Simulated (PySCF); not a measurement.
# Structure elucidation problem

The spectra below were simulated for a compound C$_{4}$H$_{9}$B.

¹H NMR (300 MHz, computed): δ 6.74 (br, 1H), 6.67 (dq, J = 5.2, 2.2 Hz, 1H), 6.35 (dq, J = 5.2, 1.9 Hz, 1H), 2.05 (t, J = 2.0 Hz, 3H), 1.04 (s, 3H).

¹³C{¹H} NMR (computed): δ 160.3 (C), 157.0 (CH2), 23.8 (CH3), 12.5 (CH3).

[PySCF 2.14: σ from GIAO-PBE0/pcSseg-1; geometry from PBE0-D3(BJ)/def2-SVP; B3LYP/pcJ-1 coupling constants (spin–dipole term only in couplings to heteroatoms); equivalent nuclei averaged; no relativistic terms; single conformer; isolated molecule]

δ = σ(ref) − σ, references computed at the same level: TMS for ¹H and ¹³C.

**Question.** Propose a structure and justify it.

**Answer.** 
- 4 carbon signals for 4 carbons: no two carbons are equivalent.
- Carbon types of the structure: 1 × C, 1 × CH2, 2 × CH3, leaving 1 H on heteroatoms.
- δC 160.3: fully substituted alkene carbon; as expected for a trigonal carbon in a double bond.
- δC 157.0: terminal =CH2 carbon; the olefinic region.
- δC 23.8: allylic methyl carbon; saturated and bonded to C and H only.
- δC 12.5: methyl carbon bonded to B.
- δH 6.67, 6.35: hydrogen on a terminal =CH2 carbon; olefinic region.
- δH 2.05: hydrogen on an allylic methyl carbon; allylic position.
- δH 1.04: hydrogen on a methyl carbon bonded to B.
- The protons at 6.74 and 1.04 share a coupling of 5.4 Hz (vicinal).
- The protons at 6.67 and 6.35 share a coupling of 5.2 Hz (geminal).

The compound is SMILES B(C(=C)C)C.

The shifts were computed for this structure.

Hydrogens on boron are broadened and split by ¹¹B (spin 3/2, 80 %) and 10B (spin 3). A carbon bonded to boron is broadened by the quadrupolar boron nucleus and is often missing from a measured spectrum. Splittings below 1 Hz are ignored in the labels, and close J values are merged. Shifts are as computed. Against solution values, carbons near 30 ppm lie about +2 ppm off and those near 130 ppm about +5 ppm. Of 1313 compounds with measured shifts, 239 miss one by over three times the rms of a fit or turn the order of signals round; such compounds aren't used in these exercises.

Wall times with 14 atoms in the input: PBE0/pcSseg-1 NMR shielding, 12 s; B3LYP/pcJ-1 indirect spin-spin coupling, 26 s. They ran on one thread of Arm Neoverse V2. Each time covers all that its run computed. The hosts were shared with other jobs, which can slow a run.
